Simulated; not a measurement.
**Nudged elastic band run: CH$_{7}$O$_{3}$Si**

The input (input.yaml):

```yaml
crystal:
  periodic: [false, false, false]
  atoms:
    - { symbol: Si, position_ang: [0.553576, 0.094238, -0.077955] }
    - { symbol: H, position_ang: [1.775009, 0.654721, 0.509949] }
    - { symbol: O, position_ang: [0.669392, -0.144832, -1.696898] }
    - { symbol: H, position_ang: [0.786047, -1.042207, -1.997601] }
    - { symbol: O, position_ang: [-0.613028, 1.215004, 0.217198] }
    - { symbol: H, position_ang: [-1.410003, 1.171438, -0.305976] }
    - { symbol: O, position_ang: [0.196764, -1.383066, 0.550099] }
    - { symbol: H, position_ang: [0.019741, -1.43736, 1.488559] }
    - { symbol: C, position_ang: [-0.751109, -0.218843, 3.393529] }
    - { symbol: H, position_ang: [-1.487066, -0.95556, 3.696666] }
    - { symbol: H, position_ang: [0.171943, -0.126145, 3.95538] }
    - { symbol: H, position_ang: [-1.003966, 0.524011, 2.645348] }
magnetization:
  spin_polarized: true
  initial_magnetization: 1
basis:
  gaussian: { orbitals: def2-SVP }
hamiltonian:
  xc: { name: BHLYP }
  dispersion: d4
neb:
  order_check: false
  images: 9
  f_tol: 0.05
  max_iterations: 60
  final_atoms:
    - { symbol: Si, position_ang: [-0.12196764, -0.34854798, -0.48510701] }
    - { symbol: H, position_ang: [-0.07982226, 0.08909781, 2.64934382] }
    - { symbol: O, position_ang: [1.41515858, -0.54797039, -1.0414939] }
    - { symbol: H, position_ang: [2.02698353, 0.17760642, -0.94438014] }
    - { symbol: O, position_ang: [-0.78731363, 0.94956346, -1.24951563] }
    - { symbol: H, position_ang: [-1.70814302, 1.14191677, -1.08968225] }
    - { symbol: O, position_ang: [-0.99473555, -1.68688612, -0.88364495] }
    - { symbol: H, position_ang: [-0.68140178, -2.53519237, -0.58019579] }
    - { symbol: C, position_ang: [-0.0482785, 0.2401498, 3.73018464] }
    - { symbol: H, position_ang: [-0.4128207, -0.65675011, 4.23434841] }
    - { symbol: H, position_ang: [0.97919384, 0.43898546, 4.0404088] }
    - { symbol: H, position_ang: [-0.67955288, 1.08942623, 3.99803202] }
  initial_path:
    images:
      - { positions_ang: [[0.553576, 0.094238, -0.077955], [1.775009, 0.654721, 0.509949], [0.669392, -0.144832, -1.696898], [0.786047, -1.042207, -1.997601], [-0.613028, 1.215004, 0.217198], [-1.410003, 1.171438, -0.305976], [0.196764, -1.383066, 0.550099], [0.019741, -1.43736, 1.488559], [-0.751109, -0.218843, 3.393529], [-1.487066, -0.95556, 3.696666], [0.171943, -0.126145, 3.95538], [-1.003966, 0.524011, 2.645348]] }
      - { positions_ang: [[0.43782166, 0.07096856, -0.06328679], [1.42015361, 0.52860293, 0.74887202], [0.84484941, -0.10192046, -1.47564088], [1.01388386, -1.00609476, -1.73566357], [-0.67366281, 1.22732453, 0.05657802], [-1.49987621, 1.13229752, -0.40197311], [0.01142848, -1.39803917, 0.33712959], [-0.21222042, -1.53630973, 1.24624191], [-0.59646498, -0.16262275, 3.33760047], [-1.28492784, -0.93325979, 3.66066196], [0.3523043, -0.08220056, 3.85785683], [-0.90598907, 0.61265267, 2.80992155]] }
      - { positions_ang: [[0.32206732, 0.04769912, -0.04861858], [1.06529823, 0.40248486, 0.98779504], [1.02030681, -0.05900892, -1.25438375], [1.24172072, -0.96998252, -1.47372614], [-0.73429762, 1.23964507, -0.10404196], [-1.58974941, 1.09315704, -0.49797022], [-0.17390704, -1.41301234, 0.12416018], [-0.44418184, -1.63525946, 1.00392482], [-0.44182095, -0.1064025, 3.28167194], [-1.08278967, -0.91095958, 3.62465792], [0.5326656, -0.03825612, 3.76033366], [-0.80801214, 0.70129435, 2.9744951]] }
      - { positions_ang: [[0.20631298, 0.02442969, -0.03395037], [0.71044284, 0.27636679, 1.22671806], [1.19576422, -0.01609738, -1.03312663], [1.46955758, -0.93387028, -1.21178871], [-0.79493242, 1.2519656, -0.26466194], [-1.67962262, 1.05401656, -0.59396733], [-0.35924256, -1.42798552, -0.08880924], [-0.67614326, -1.73420919, 0.76160773], [-0.28717693, -0.05018226, 3.22574341], [-0.88065151, -0.88865936, 3.58865388], [0.71302689, 0.00568832, 3.66281049], [-0.71003522, 0.78993602, 3.13906865]] }
      - { positions_ang: [[0.09055864, 0.00116025, -0.01928217], [0.35558746, 0.15024872, 1.46564108], [1.37122163, 0.02681416, -0.8118695], [1.69739444, -0.89775803, -0.94985128], [-0.85556723, 1.26428614, -0.42528192], [-1.76949583, 1.01487607, -0.68996444], [-0.54457808, -1.44295869, -0.30177865], [-0.90810468, -1.83315892, 0.51929064], [-0.13253291, 0.00603799, 3.16981488], [-0.67851335, -0.86635915, 3.55264984], [0.89338819, 0.04963277, 3.56528733], [-0.61205829, 0.8785777, 3.3036422]] }
      - { positions_ang: [[-0.0251957, -0.02210919, -0.00461396], [0.00073207, 0.02413065, 1.7045641], [1.54667904, 0.0697257, -0.59061238], [1.92523131, -0.86164579, -0.68791386], [-0.91620204, 1.27660667, -0.5859019], [-1.85936903, 0.97573559, -0.78596155], [-0.7299136, -1.45793186, -0.51474806], [-1.1400661, -1.93210865, 0.27697355], [0.02211111, 0.06225824, 3.11388636], [-0.47637518, -0.84405894, 3.5166458], [1.07374949, 0.09357721, 3.46776416], [-0.51408136, 0.96721937, 3.46821575]] }
      - { positions_ang: [[-0.04455009, -0.08739695, -0.10071257], [-0.01537879, 0.03712408, 1.89352004], [1.52037494, -0.05381352, -0.68078868], [1.94558175, -0.65379535, -0.73920711], [-0.89042436, 1.21119803, -0.71862465], [-1.82912383, 1.00897183, -0.84670569], [-0.78287799, -1.50372271, -0.58852744], [-1.04833323, -2.0527254, 0.10553968], [0.00803319, 0.09783655, 3.23714601], [-0.46366429, -0.80659717, 3.66018632], [1.05483836, 0.16265886, 3.58229309], [-0.54717566, 0.99166074, 3.574179]] }
      - { positions_ang: [[-0.06390448, -0.15268471, -0.19681118], [-0.03148966, 0.05011752, 2.08247599], [1.49407085, -0.17735273, -0.77096499], [1.9659322, -0.44594491, -0.79050037], [-0.86464668, 1.14578939, -0.8513474], [-1.79887863, 1.04220806, -0.90744983], [-0.83584238, -1.54951356, -0.66230682], [-0.95660037, -2.17334214, -0.06589419], [-0.00604473, 0.13341486, 3.36040567], [-0.45095339, -0.76913541, 3.80372684], [1.03592723, 0.23174051, 3.69682201], [-0.58026997, 1.01610212, 3.68014226]] }
      - { positions_ang: [[-0.08325887, -0.21797246, -0.29290979], [-0.04760053, 0.06311095, 2.27143193], [1.46776676, -0.30089195, -0.86114129], [1.98628264, -0.23809446, -0.84179363], [-0.83886899, 1.08038074, -0.98407014], [-1.76863342, 1.0754443, -0.96819397], [-0.88880677, -1.59530442, -0.7360862], [-0.86486751, -2.29395888, -0.23732806], [-0.02012266, 0.16899318, 3.48366533], [-0.43824249, -0.73167364, 3.94726736], [1.0170161, 0.30082216, 3.81135094], [-0.61336427, 1.04054349, 3.78610551]] }
      - { positions_ang: [[-0.10261325, -0.28326022, -0.3890084], [-0.06371139, 0.07610438, 2.46038787], [1.44146267, -0.42443117, -0.95131759], [2.00663309, -0.03024402, -0.89308688], [-0.81309131, 1.0149721, -1.11679289], [-1.73838822, 1.10868054, -1.02893811], [-0.94177116, -1.64109527, -0.80986558], [-0.77313465, -2.41457563, -0.40876192], [-0.03420058, 0.20457149, 3.60692498], [-0.4255316, -0.69421188, 4.09080789], [0.99810497, 0.36990381, 3.92587987], [-0.64645857, 1.06498486, 3.89206877]] }
      - { positions_ang: [[-0.12196764, -0.34854798, -0.48510701], [-0.07982226, 0.08909781, 2.64934382], [1.41515858, -0.54797039, -1.0414939], [2.02698353, 0.17760642, -0.94438014], [-0.78731363, 0.94956346, -1.24951563], [-1.70814302, 1.14191677, -1.08968225], [-0.99473555, -1.68688612, -0.88364495], [-0.68140178, -2.53519237, -0.58019579], [-0.0482785, 0.2401498, 3.73018464], [-0.4128207, -0.65675011, 4.23434841], [0.97919384, 0.43898546, 4.0404088], [-0.67955288, 1.08942623, 3.99803202]] }
```

Launched with:

```bash
$ dft run input.yaml --threads 4 --pin off --max-ram 5120MiB --backend cpu --events-out ev --progress --plain --runs-dir out
```

Output, in part (warnings, iteration lines, the closing report on the highest movable image, with atoms numbered from 0):

```
NEB end point (image 0): max|allowed force component| = 2.740e-2 eV/Å (the criterion of neb.relax_end_points is 1.000e-2)
NEB end point (image 10): max|allowed force component| = 1.370e-2 eV/Å (the criterion of neb.relax_end_points is 1.000e-2)
NEB iter   1: max|band force component| = 1.449e2 eV/Å  barrier→ = 18.4102 eV  barrier← = 18.5781 eV  Δτ_max = 0.2000 Å  (334 SCF iters)
NEB iter   2: max|band force component| = 2.866e1 eV/Å  barrier→ = 2.8687 eV  barrier← = 3.0365 eV  Δτ_max = 0.2000 Å  (311 SCF iters)
NEB iter   3: max|band force component| = 1.772e1 eV/Å  barrier→ = 1.4090 eV  barrier← = 1.5768 eV  Δτ_max = 0.2000 Å  (292 SCF iters)
NEB iter   4: max|band force component| = 7.114e0 eV/Å  barrier→ = 0.4727 eV  barrier← = 0.6405 eV  Δτ_max = 0.1998 Å  (290 SCF iters)
NEB iter   5: max|band force component| = 2.959e0 eV/Å  barrier→ = 0.7225 eV  barrier← = 0.8903 eV  Δτ_max = 0.2000 Å  (297 SCF iters)
NEB iter   6: max|band force component| = 3.375e0 eV/Å  barrier→ = 0.9529 eV  barrier← = 1.1207 eV  Δτ_max = 0.1003 Å  (302 SCF iters)
NEB iter   7: max|band force component| = 2.781e0 eV/Å  barrier→ = 0.8679 eV  barrier← = 1.0358 eV  Δτ_max = 0.0506 Å  (294 SCF iters)
NEB iter   8: max|band force component| = 2.015e0 eV/Å  barrier→ = 0.8394 eV  barrier← = 1.0072 eV  Δτ_max = 0.0508 Å  (295 SCF iters)
NEB iter   9: max|band force component| = 5.540e-1 eV/Å  barrier→ = 0.7961 eV  barrier← = 0.9640 eV  Δτ_max = 0.1009 Å  (293 SCF iters)
NEB iter  10: max|band force component| = 1.478e0 eV/Å  barrier→ = 0.6936 eV  barrier← = 0.8614 eV  Δτ_max = 0.0512 Å  (291 SCF iters)
NEB iter  11: max|band force component| = 5.223e-1 eV/Å  barrier→ = 0.6461 eV  barrier← = 0.8139 eV  CI = image 5  Δτ_max = 0.1009 Å  (297 SCF iters)
NEB iter  12: max|band force component| = 1.073e0 eV/Å  barrier→ = 0.7967 eV  barrier← = 0.9645 eV  CI = image 5  Δτ_max = 0.0507 Å  (289 SCF iters)
NEB iter  13: max|band force component| = 4.933e-1 eV/Å  barrier→ = 0.8024 eV  barrier← = 0.9702 eV  CI = image 5  Δτ_max = 0.1017 Å  (293 SCF iters)
NEB iter  14: max|band force component| = 3.916e-1 eV/Å  barrier→ = 0.7863 eV  barrier← = 0.9541 eV  CI = image 5  Δτ_max = 0.1867 Å  (291 SCF iters)
NEB iter  15: max|band force component| = 8.652e-1 eV/Å  barrier→ = 0.7635 eV  barrier← = 0.9313 eV  CI = image 5  Δτ_max = 0.1037 Å  (301 SCF iters)
NEB iter  16: max|band force component| = 3.055e-1 eV/Å  barrier→ = 0.7435 eV  barrier← = 0.9113 eV  CI = image 5  Δτ_max = 0.1967 Å  (293 SCF iters)
NEB iter  17: max|band force component| = 1.348e0 eV/Å  barrier→ = 0.7085 eV  barrier← = 0.8763 eV  CI = image 5  Δτ_max = 0.1009 Å  (297 SCF iters)
NEB iter  18: max|band force component| = 1.731e-1 eV/Å  barrier→ = 0.6934 eV  barrier← = 0.8613 eV  CI = image 5  Δτ_max = 0.1991 Å  (289 SCF iters)
NEB iter  19: max|band force component| = 1.417e0 eV/Å  barrier→ = 0.6835 eV  barrier← = 0.8513 eV  CI = image 5  Δτ_max = 0.1049 Å  (309 SCF iters)
NEB iter  20: max|band force component| = 8.398e-1 eV/Å  barrier→ = 0.6810 eV  barrier← = 0.8488 eV  CI = image 5  Δτ_max = 0.1011 Å  (284 SCF iters)
NEB iter  21: max|band force component| = 2.658e-1 eV/Å  barrier→ = 0.6801 eV  barrier← = 0.8479 eV  CI = image 5  Δτ_max = 0.2000 Å  (283 SCF iters)
NEB iter  22: max|band force component| = 3.554e0 eV/Å  barrier→ = 0.6796 eV  barrier← = 0.8474 eV  CI = image 5  Δτ_max = 0.1020 Å  (296 SCF iters)
NEB iter  23: max|band force component| = 9.182e-1 eV/Å  barrier→ = 0.6795 eV  barrier← = 0.8473 eV  CI = image 5  Δτ_max = 0.2000 Å  (292 SCF iters)
NEB iter  24: max|band force component| = 5.921e-1 eV/Å  barrier→ = 0.6793 eV  barrier← = 0.8472 eV  CI = image 5  Δτ_max = 0.1994 Å  (286 SCF iters)
NEB iter  25: max|band force component| = 1.307e0 eV/Å  barrier→ = 0.6792 eV  barrier← = 0.8470 eV  CI = image 5  Δτ_max = 0.1004 Å  (286 SCF iters)
NEB iter  26: max|band force component| = 3.447e-1 eV/Å  barrier→ = 0.6790 eV  barrier← = 0.8468 eV  CI = image 5  Δτ_max = 0.1990 Å  (275 SCF iters)
NEB iter  27: max|band force component| = 1.787e0 eV/Å  barrier→ = 0.6790 eV  barrier← = 0.8468 eV  CI = image 5  Δτ_max = 0.1013 Å  (291 SCF iters)
NEB iter  28: max|band force component| = 2.246e0 eV/Å  barrier→ = 0.6789 eV  barrier← = 0.8468 eV  CI = image 5  Δτ_max = 0.0512 Å  (284 SCF iters)
NEB iter  29: max|band force component| = 4.378e-1 eV/Å  barrier→ = 0.6789 eV  barrier← = 0.8467 eV  CI = image 5  Δτ_max = 0.0989 Å  (282 SCF iters)
NEB iter  30: max|band force component| = 4.119e-1 eV/Å  barrier→ = 0.6789 eV  barrier← = 0.8467 eV  CI = image 5  Δτ_max = 0.0991 Å  (278 SCF iters)
NEB iter  31: max|band force component| = 1.069e0 eV/Å  barrier→ = 0.6789 eV  barrier← = 0.8467 eV  CI = image 5  Δτ_max = 0.0504 Å  (273 SCF iters)
NEB iter  32: max|band force component| = 1.428e0 eV/Å  barrier→ = 0.6789 eV  barrier← = 0.8467 eV  CI = image 5  Δτ_max = 0.0253 Å  (282 SCF iters)
NEB iter  33: max|band force component| = 4.114e-1 eV/Å  barrier→ = 0.6788 eV  barrier← = 0.8467 eV  CI = image 5  Δτ_max = 0.0502 Å  (289 SCF iters)
NEB iter  34: max|band force component| = 1.557e-1 eV/Å  barrier→ = 0.6788 eV  barrier← = 0.8466 eV  CI = image 5  Δτ_max = 0.0503 Å  (283 SCF iters)
NEB iter  35: max|band force component| = 5.163e-1 eV/Å  barrier→ = 0.6788 eV  barrier← = 0.8466 eV  CI = image 5  Δτ_max = 0.0253 Å  (262 SCF iters)
NEB iter  36: max|band force component| = 1.025e-1 eV/Å  barrier→ = 0.6788 eV  barrier← = 0.8466 eV  CI = image 5  Δτ_max = 0.0501 Å  (285 SCF iters)
NEB iter  37: max|band force component| = 1.624e-1 eV/Å  barrier→ = 0.6788 eV  barrier← = 0.8466 eV  CI = image 5  Δτ_max = 0.0252 Å  (285 SCF iters)
NEB iter  38: max|band force component| = 2.782e-1 eV/Å  barrier→ = 0.6788 eV  barrier← = 0.8466 eV  CI = image 5  Δτ_max = 0.0125 Å  (277 SCF iters)
NEB iter  39: max|band force component| = 1.221e-1 eV/Å  barrier→ = 0.6787 eV  barrier← = 0.8466 eV  CI = image 5  Δτ_max = 0.0250 Å  (255 SCF iters)
NEB iter  40: max|band force component| = 1.297e-1 eV/Å  barrier→ = 0.6787 eV  barrier← = 0.8466 eV  CI = image 5  Δτ_max = 0.0125 Å  (289 SCF iters)
NEB iter  41: max|band force component| = 5.881e-2 eV/Å  barrier→ = 0.6787 eV  barrier← = 0.8465 eV  CI = image 5  Δτ_max = 0.0251 Å  (256 SCF iters)
NEB iter  42: max|band force component| = 1.862e-1 eV/Å  barrier→ = 0.6787 eV  barrier← = 0.8465 eV  CI = image 5  Δτ_max = 0.0125 Å  (262 SCF iters)
NEB iter  43: max|band force component| = 5.982e-2 eV/Å  barrier→ = 0.6787 eV  barrier← = 0.8465 eV  CI = image 5  Δτ_max = 0.0251 Å  (262 SCF iters)
NEB iter  44: max|band force component| = 1.277e-1 eV/Å  barrier→ = 0.6787 eV  barrier← = 0.8465 eV  CI = image 5  Δτ_max = 0.0125 Å  (262 SCF iters)
NEB iter  45: max|band force component| = 1.380e-1 eV/Å  barrier→ = 0.6787 eV  barrier← = 0.8465 eV  CI = image 5  Δτ_max = 0.0063 Å  (263 SCF iters)
NEB iter  46: max|band force component| = 2.578e-2 eV/Å  barrier→ = 0.6787 eV  barrier← = 0.8465 eV  CI = image 5  Δτ_max = 0.0000 Å  (509 SCF iters)
Total energy: -15159.41015164 eV, -557.0980476557 hartree
Atom 0 at    -0.114332    -0.190546     0.156665 Å, force    -0.000025     0.000035     0.000017 eV/Å
Atom 1 at    -0.027768    -0.092722     1.807048 Å, force     0.000021     0.000095     0.000173 eV/Å
Atom 2 at     1.318022     0.059461    -0.617036 Å, force    -0.000025    -0.000071    -0.000022 eV/Å
Atom 3 at     1.777487    -0.714389    -0.933383 Å, force     0.000010    -0.000074     0.000035 eV/Å
Atom 4 at    -1.139680     1.023688    -0.264961 Å, force     0.000008     0.000070     0.000031 eV/Å
Atom 5 at    -1.088409     1.350201    -1.161275 Å, force     0.000130     0.000009    -0.000044 eV/Å
Atom 6 at    -0.607999    -1.676771    -0.378868 Å, force    -0.000017    -0.000077    -0.000060 eV/Å
Atom 7 at    -1.409610    -2.050043    -0.023399 Å, force    -0.000089     0.000113     0.000053 eV/Å
Atom 8 at     0.040327     0.130543     3.259825 Å, force    -0.000036    -0.000204    -0.000343 eV/Å
Atom 9 at    -0.186984    -0.844603     3.685117 Å, force     0.000296    -0.000014     0.000024 eV/Å
Atom 10 at     1.063285     0.465264     3.415516 Å, force    -0.000141     0.000265     0.000022 eV/Å
Atom 11 at    -0.717038     0.891315     3.433048 Å, force    -0.000133    -0.000148     0.000112 eV/Å
Dipole moment:    -0.093782    -0.279893    -0.063820 e Å
```

The run converged. The profile has 2 maxima (images 5, 8) with wells between them (image 7): this band takes more than one step, which may be the mechanism or a detour left from its start path. A vibrational analysis at the climbing image gives one clearly imaginary mode, 1522i cm⁻¹: a first-order saddle point.

Final band (atoms are numbered from 1 in the order of the input):

```csv
image,path coordinate (Å),energy (kcal/mol),Si1–H2 (Å),H2–C9 (Å)
0,0.00,0.0,1.47,3.93
1,1.29,0.6,1.47,3.28
2,2.57,2.4,1.46,3.07
3,3.86,3.7,1.46,2.93
4,5.14,4.3,1.46,2.62
5,6.43,15.7,1.66,1.47
6,7.46,-2.2,2.53,1.09
7,8.50,-3.8,3.12,1.09
8,9.53,-2.7,3.09,1.09
9,10.57,-2.8,3.18,1.09
10,11.60,-3.9,3.17,1.09
```

The run took 6.5 min on 4 threads of AMD EPYC 9R45 96-Core Processor (Zen 5), on a shared host, peak memory 0.34 GiB.
